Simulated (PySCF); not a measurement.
A mixed set of molecules.

All values: CAM-B3LYP/def2-SVPD (PySCF) at PBE0-D3(BJ)/def2-SVP geometries, gas phase, one conformer each. Core orbitals are frozen in the response; Δα² is half the sum of the squared differences of the principal polarisabilities. The calculation is non-relativistic, for germanium too.

Task: Rank by HOMO energy, lowest first.
A. `CBP[SiH3]`
B. `[H][Ge]([H])([GeH3])[GeH3]`
C. `CB1(C)NC=CC=N->1`
D. `[BH3-]C#[N+]C`
E. `OCC(Cl)Cl`

Result: E (-10.03 eV), D (-9.46 eV), B (-9.01 eV), A (-8.44 eV), C (-6.93 eV).

Task: Rank by HOMO–LUMO gap, highest first.
A. `C(C(Cl)Cl)O`
B. `CBP[SiH3]`
C. `[GeH3][GeH2][GeH3]`
D. `CB1(C)NC=CC=N->1`
E. `[BH3-]C#[N+]C`
F. `[H]/N=C/CS`

Result: A (10.72 eV), E (10.04 eV), C (9.53 eV), F (8.97 eV), B (8.15 eV), D (6.73 eV).

Task: Rank by dipole moment, lowest first.
A. `[CH3:1][BH:2][PH:3][SiH3:4]` with C1–B2–P3–Si4 -137°
B. `[OH:1][CH2:2][CH:3]([Cl:4])[Cl:5]` with H–O1–C2–C3 60°, O1–C2–C3–Cl4 178°
C. `[BH3-]C#[N+]C`
D. `[H]/[N:1]=[CH:2]/[CH2:3][SH:4]` with N1–C2–C3–S4 115°, C2–C3–S4–H -63°
E. BMe2(nacnacH) (`CB1(C)NC=CC=N->1`)
F. `[SiH3:1][CH2:2][BH:3][PH2:4]` with Si1–C2–B3–P4 86°, C2–B3–P4–H 146° and 44°

Result: B (0.20 D), A (0.91 D), F (1.24 D), D (1.41 D), E (2.63 D), C (6.52 D).

All values together:

| SMILES | formula | μ (D) | HOMO (eV) | LUMO (eV) | α (Å³) | Δα (Å³) | electrons | α per electron (Å³) | ΔSCF removal energy (eV) |
| --- | --- | --- | --- | --- | --- | --- | --- | --- | --- |
| CB1(C)NC=CC=N->1 | C5H11BN2 | 2.63 | -6.93 | -0.20 | 13.66 | 4.52 | 60 | 0.228 | – |
| [H][Ge]([H])([GeH3])[GeH3] | Ge3H8 | 0.09 | -9.01 | 0.52 | 15.45 | 5.49 | 104 | 0.149 | – |
| [BH3-]C#[N+]C | C2H6BN | 6.52 | -9.46 | 0.58 | 8.06 | 5.55 | 30 | 0.269 | – |
| [H]/N=C/CS | C2H5NS | 1.41 | -8.53 | 0.44 | 8.18 | 3.07 | 40 | 0.204 | 9.59 |
| OCC(Cl)Cl | C2H4Cl2O | 0.20 | -10.03 | 0.69 | 8.69 | 2.60 | 58 | 0.150 | 11.00 |
| [SiH3]CBP | CH8BPSi | 1.24 | -8.50 | -0.33 | 12.44 | 4.20 | 48 | 0.259 | 9.36 |
| CBP[SiH3] | CH8BPSi | 0.91 | -8.44 | -0.29 | 12.75 | 4.84 | 48 | 0.266 | 9.18 |

Conformers: `CB1(C)NC=CC=N->1`; `[H]/[N:1]=[CH:2]/[CH2:3][SH:4]` with N1–C2–C3–S4 115°, C2–C3–S4–H -63°; `[OH:1][CH2:2][CH:3]([Cl:4])[Cl:5]` with H–O1–C2–C3 60°, O1–C2–C3–Cl4 178°; `[SiH3:1][CH2:2][BH:3][PH2:4]` with Si1–C2–B3–P4 86°, C2–B3–P4–H 146° and 44°; `[CH3:1][BH:2][PH:3][SiH3:4]` with C1–B2–P3–Si4 -137°.

A dash marks a removal energy that wasn't run or isn't settled.

Task: How closely does the mean polarisability follow the number of electrons in this set?

Result: The correlation coefficient is 0.75; α per electron runs from 0.149 to 0.269 Å³.

Timing: 7 timed runs behind this (TDDFT CAM-B3LYP/def2-SVPD; inputs of 9 to 19 atoms) took 31 to 73 s of wall time each (median 46 s), on one thread of Arm Neoverse V1 or Arm Neoverse V2 (where recorded). Some hosts were shared with other jobs, which can slow a run.
